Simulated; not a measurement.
Reactions of `N[SiH2]B(O)O`.

Computed with an electronic-structure code on PBE0-D4/def2-TZVP structures; ΔE is electronic, products minus reactants. CBS: MP2 limit from def2 TZ/QZ plus the TZ coupled-cluster correction, frozen cores. This one scheme is used for every species. DFT in def2-TZVPP. def2 core potentials past Kr. For Br, Se, Te outer-core shells are correlated without core-valence functions, which leaves a few kJ/mol of doubt a bond. Scalar relativity is left out up to krypton. One conformer a species, not always the lowest.

```csv
reaction,B2PLYP (kJ/mol),PBE0-D4 (kJ/mol),CCSD(T)/CBS(def2) (kJ/mol)
`N[SiH2]B(O)O` + `OC(O)CF` → `N[SiH2]C(O)O` + `OB(O)CF`,-8,-2,-6
`N[SiH2]B(O)O` + `CO[SiH2]Br` → `OB(O)Br` + `CO[SiH2][SiH2]N`,20,15,21
`N[SiH2]B(O)O` + H₂O → `OB(O)O` + `N[SiH3]`,-156,-141,-146
`N[SiH2]B(O)O` + `C=CS` → `C=CS[SiH2]N` + `OBO`,-100,-94,-101
`N[SiH2]B(O)O` + `CC(C)[TeH]` → `CC(C)[Te]B(O)O` + `N[SiH3]`,-65,-60,-69
`N[SiH2]B(O)O` + H₂S → `N[SiH2]S` + `OBO`,-97,-89,-95
`N[SiH2]B(O)O` → `NB(O)O[SiH3]`,-166,-149,-162
`N[SiH2]B(O)O` → `NB(O)O` + `[SiH2]`,158,179,165
`N[SiH2]B(O)O` + `C[SeH]` → `C[Se]B(O)O` + `N[SiH3]`,-81,-74,-82
`N[SiH2]B(O)O` → `OBO` + `N[SiH]`,114,139,124
```

Largest T1 diagnostic: 0.015, for `N[SiH]`.

Wall-clock times of runs on species here: PBE0-D4/def2-TZVP vibrational analysis (17 runs), 0.8 s to 3 min each. They ran on 2 to 4 threads of various AMD EPYC, Arm Neoverse and Intel Xeon processors (where recorded), plus one NVIDIA H100 GPU for one of the runs. Some shared hosts and GPUs; development build.
